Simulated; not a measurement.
Reaction (substitution at a C–C bond): `CN/C=C/C=O` + `O[SiH2][SiH2]O` → `O=CO[SiH2][SiH2]O` + `C=CNC`

Isolated molecules relaxed with PBE0-D4/def2-TZVP; ΔE leaves out vibrations. CCSD(T)/CBS is the MP2 limit (def2-TZVPP, def2-QZVPP) plus CCSD(T) − MP2 in def2-TZVPP, frozen cores. DFT in def2-TZVPP. B3LYP here is the variant with VWN-RPA as its local correlation; programs differ in this. One conformer a species, not always the lowest.

`CN/C=C/C=O`:

```xyz
13

C    -0.686   -1.381    1.650
N    -0.844   -0.330    0.680
C     0.156    0.130   -0.091
C     0.059    0.982   -1.136
C     1.255    1.395   -1.820
O     1.308    2.149   -2.768
H     0.347   -1.395    1.999
H    -0.924   -2.370    1.242
H    -1.328   -1.199    2.514
H    -1.783   -0.076    0.420
H     1.143   -0.227    0.197
H    -0.894    1.371   -1.481
H     2.190    0.951   -1.405
```

`O[SiH2][SiH2]O`:

Z-matrix (Å, degrees):
```
Si
Si 1 2.355
O 1 1.666 2 99.0
H 1 1.492 2 114.6 3 -117.8
H 1 1.492 2 114.8 3 118.1
O 2 1.652 1 104.4 3 4.7
H 2 1.489 1 112.0 3 -115.1
H 2 1.488 1 112.5 3 123.9
H 3 0.958 1 118.7 2 -179.1
H 6 0.962 2 113.9 1 -4.7
```

`O=CO[SiH2][SiH2]O`:

```xyz
12

O    -1.360   -1.158    0.675
C    -1.903   -0.088    0.782
O    -1.297    1.078    0.722
Si    0.410    1.148    0.521
Si    1.159   -0.335   -1.143
O     1.140   -1.887   -0.609
H    -2.984    0.022    0.943
H     0.617    2.581    0.199
H     1.000    0.855    1.853
H     0.310   -0.121   -2.352
H     2.564    0.000   -1.489
H     0.346   -2.095   -0.102
```

`C=CNC`:

Z-matrix (Å, degrees):
```
C
N 1 1.442
H 1 1.092 2 109.3
H 1 1.099 2 113.8 3 -120.7
H 1 1.091 2 109.7 3 117.7
C 2 1.375 1 119.3 3 50.6
H 2 1.009 1 114.4 3 -169.0
C 6 1.334 2 127.0 1 151.7
H 6 1.088 2 113.2 1 -31.2
H 8 1.085 6 122.1 2 -3.4
H 8 1.081 6 120.2 2 175.0
```

| level | ΔE (kcal/mol) | difference from CCSD(T)/CBS |
| --- | --- | --- |
| PBE-D4 | -1.9 | 1.7 |
| r2SCAN-D4 | -2.2 | 1.4 |
| PBE0-D4 | -2.3 | 1.3 |
| B3LYP-D4 | -2.8 | 0.8 |
| ωB97X-V | -4.5 | -0.9 |
| ωB97M-V | -4.4 | -0.8 |
| B2PLYP | -2.4 | 1.2 |
| PBE | -1.2 | 2.4 |
| r2SCAN | -2.0 | 1.6 |
| PBE0 | -1.6 | 2.0 |
| B3LYP | -1.6 | 2.0 |
| HF/def2-TZVPP | -4.5 | -0.9 |
| MP2/def2-TZVPP | -2.7 | 0.9 |
| SCS-MP2/def2-TZVPP | -3.3 | 0.3 |
| CCSD/def2-TZVPP | -4.4 | -0.8 |
| CCSD(T)/def2-TZVPP | -4.4 | -0.8 |
| HF/def2-QZVPP | -4.5 | -0.9 |
| MP2/def2-QZVPP | -2.2 | 1.4 |
| SCS-MP2/def2-QZVPP | -2.7 | 0.9 |
| HF/CBS(def2) | -4.4 | -0.8 |
| MP2/CBS(def2) | -1.9 | 1.7 |
| CCSD/CBS(def2) | -3.6 | 0.0 |
| CCSD(T)/CBS | -3.6 | 0 |

Largest T1 diagnostic among the species: 0.015.

The D4 term adds −1.2 kcal/mol with B3LYP and −0.7 kcal/mol with PBE0; it sums over pairs of atoms, weighted by their polarisabilities, and B3LYP, whose exchange is more repulsive, gets the larger term.

CCSD(T)/CBS has its own doubt, a few kJ/mol and more with outer-core shells, so smaller differences from it don't rank the levels.

Wall-clock times of runs on species here (10 to 13 atoms): PBE-D4/def2-TZVPP single point (4 runs), 2.2 to 4.3 s each on 2 to 4 threads, plus one NVIDIA H100 GPU for one of the runs; B3LYP-D4/def2-TZVPP single point (4 runs), 2.2 to 9 s each on 2 to 4 threads, plus one NVIDIA H100 GPU for one of the runs; wB97X-V/def2-TZVPP single point (4 runs), 2.7 to 13 s each on 2 to 4 threads, plus one NVIDIA H100 GPU for one of the runs; wB97M-V/def2-TZVPP single point (4 runs), 2.9 to 17 s each on 2 to 4 threads, plus one NVIDIA H100 GPU for one of the runs; PBE0-D4/def2-TZVP relaxation (4 runs), 20 to 63 s each on 2 to 4 threads, plus one NVIDIA H100 GPU for one of the runs; PBE0-D4/def2-TZVP vibrational analysis (3 runs), 2.2 to 3.6 min each on 2 to 4 threads. They ran on AMD EPYC 7R13 or Arm Neoverse V1 (where recorded). Some hosts and some GPUs were shared, and the program was a development build.
